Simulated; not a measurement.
Ra25+, configuration [Kr] 4d10 4f(up 7, down 7) 5s2 5p1. All-electron calculation, scalar-relativistic Kohn-Sham, PBE, spin-polarised, spherical densities, finite nucleus; open shells are filled with parallel spins first (spin-orbit coupling, left out, can overturn this in heavy ions); Fermi nuclear charge, rms radius 5.7211 fm. Program: a radial shooting solver on a logarithmic mesh with Libxc functionals.

Unscreened Slater integrals over Kohn-Sham orbitals (cm^-1). They are taken over the spin-up orbitals.

F0(5p,5p): 269410
F2(5p,5p): 145610
F0(5p,5s): 279560
G1(5p,5s): 187940
F0(5p,4f): 327740
F2(5p,4f): 109540
G2(5p,4f): 34910
G4(5p,4f): 32387
F0(5p,4d): 327320
F2(5p,4d): 110930
G1(5p,4d): 31558
G3(5p,4d): 32213
F0(5s,5s): 291640
F0(5s,4f): 348920
G3(5s,4f): 42189
F0(5s,4d): 348440
G2(5s,4d): 41179
F0(4f,4f): 532620
F2(4f,4f): 275260
F4(4f,4f): 177860
F6(4f,4f): 129550
F0(4f,4d): 523340
F2(4f,4d): 261180
F4(4f,4d): 169520
G1(4f,4d): 287180
G3(4f,4d): 190870
G5(4f,4d): 138070
F0(4d,4d): 521380
F2(4d,4d): 266240
F4(4d,4d): 179810

Derived for the open shells (J is the average intra-shell exchange parameter used in DFT+U). 5p: J = F2/5 = 29120 cm^-1.

The calculation behind this took 0.26 s of wall time on one thread (processor not recorded).
